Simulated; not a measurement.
Computed with an electronic-structure code on PBE0-D4/def2-TZVP structures; ΔE is electronic, products minus reactants. CCSD(T)/CBS is the MP2 limit (def2-TZVPP, def2-QZVPP) plus CCSD(T) − MP2 in def2-TZVPP, frozen cores. This one scheme is used for every species. Functionals use def2-TZVPP. HSE06 is defined as in plane-wave codes. For Ga outer-core shells are correlated without core-valence functions, which leaves a few kJ/mol of doubt a bond. Scalar relativity is left out up to krypton. One conformer a species, not always the lowest.

`OB(Cl)CF` + `[GaH3]` → `FC[B](Cl)[GaH2]` + H₂O  (formal exchange of groups at a B–O bond)

Problem. Is it downhill or uphill in electronic energy at CCSD(T)/CBS, and by how much? (Estimate.)

Solution. Computed: Uphill: ΔE = +121.4 kJ/mol.

Problem. What do these levels give: B2PLYP, PBE, HSE06, RPA@PBE/def2-TZVPP, MP2/def2-SVP, SCS-MP2/def2-QZVPP? (Best estimate.)

Solution. The program gave: B2PLYP 135.9, PBE 124.9, HSE06 129.4, RPA@PBE/def2-TZVPP 128.7, MP2/def2-SVP 160.5, SCS-MP2/def2-QZVPP 130.6 kJ/mol.

Problem. What do rigid-rotor, harmonic-oscillator terms from PBE0-D4/def2-TZVP frequencies (298.15 K, 1 bar) make of the CCSD(T)/CBS value? (An estimate is asked.)

Solution. Computed: ΔZPE = +0.9 kJ/mol, ΔH = +126.4 kJ/mol, ΔS = 17 J/(mol·K), ΔG = +121.4 kJ/mol.

Largest T1 diagnostic among the species: 0.013.

From PBE to PBE0 (25 % exact exchange), in def2-TZVPP and without D4, ΔE moves by +4.5 kJ/mol. In def2-TZVPP, CCSD(T) changes the Hartree–Fock value by −21.8 kJ/mol (the triples alone add −1.9 kJ/mol) and MP2 changes it by −20.1 kJ/mol. At CCSD(T), def2-SVP lies +34.8 kJ/mol from the extrapolated value and def2-TZVPP +8.1 kJ/mol.

Wall times of runs on species here (3 to 9 atoms): PBE0-D4/def2-TZVPP single point (4 runs), 0.2 to 6.5 s each on 2 to 4 threads; CCSD(T)/def2-QZVPP single point (2 runs), 1.4 to 29 s each on 2 threads; MP2/def2-QZVPP single point (2 runs), 19 to 51 s each on 2 to 4 threads; PBE0-D4/def2-TZVP vibrational analysis (4 runs), 0.8 s to 5.1 min each on 2 to 4 threads. They ran on Arm Neoverse V2 or Intel Xeon at 2.5 GHz (where recorded). Some hosts were shared, and the program was a development build.
